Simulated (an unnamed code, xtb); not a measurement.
# C2H5CuOSi: where a starting geometry ends

The starting geometry of this gas-phase singlet was built from a drawn formula by distance geometry and a force field; its bonds are those of `[Cu][SiH2][C@@H]1CO1`.

```xyz
10

C    -0.7410   -0.6355   -1.6312
C    -0.9434    0.8319   -1.7620
Cu   -1.0358    0.1404    1.7469
O    -2.0168   -0.1014   -1.6663
Si   -0.3431   -1.3109    0.0338
H    -1.0050   -2.6364    0.2345
H     1.1667   -1.4734    0.1895
H    -0.5385   -1.1979   -2.5751
H    -0.8233    1.4389   -0.7975
H    -0.8516    1.2018   -2.7039
```

Question: Where would you expect an optimisation with r2SCAN-D4/def2-SVP to take it?

Answer: It keeps its bonds, and is `[Cu][SiH2][C@@H]1CO1`.

The energy falls by 0.51 eV over 15 steps:

| step | E − E(last) (eV) |
| --- | --- |
| 1 | 0.510 |
| 3 | 0.030 |
| 4 | 0.022 |
| 6 | 0.019 |
| 7 | 0.016 |
| 9 | 0.009 |
| 10 | 0.006 |
| 12 | 0.002 |
| 13 | 0.000 |
| 15 | 0.000 |

Final geometry (Å):

```xyz
10

C    -0.8908   -0.6491   -1.5182
C    -0.8412    0.8071   -1.7313
Cu   -1.5597   -0.0203    1.3247
O    -2.0708    0.2017   -1.3750
Si   -0.2819   -1.3675    0.1457
H    -0.5905   -2.8375    0.1726
H     1.2176   -1.2687    0.1924
H    -0.9364   -1.2634   -2.4317
H    -0.3872    1.4471   -0.9573
H    -0.7911    1.2080   -2.7531
```

From the same start GFN2-xTB ends elsewhere, differing in Cu3–O4 (2.11 against 2.76 Å here).

The end wasn't checked by frequencies. Run with the unnamed code, 57 s on 2 threads of Arm Neoverse V1, on a shared host.
